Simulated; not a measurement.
Z-matrix (Å, degrees):
```
C
W 1 2.101
H 1 1.094 2 109.4
H 1 1.094 2 109.5 3 -120.3
H 1 1.092 2 110.9 3 119.8
O 2 1.698 1 104.7 3 -177.0
O 2 1.698 1 104.7 3 -62.9
F 2 1.860 1 110.8 3 60.0
```

The species carries charge 0 and has multiplicity 1. W: def2 effective core potential.

Problem. List the r2SCAN/def2-TZVPP orbital energies in eV. (Estimate.)

Solution. The program gave: Occupied: -667.04, -516.46, -516.46, -273.65, -81.91, -45.83, -45.79, -45.32, -31.27, -24.60, -24.22, -18.74, -12.82, -11.97, -11.95, -11.54, -11.15, -10.76, -10.12, -9.63, -9.56, -9.21, -8.52, -8.00. Lowest empty: -3.15, -2.46, -1.03, -0.44, -0.23, -0.05, 1.83, 2.77.
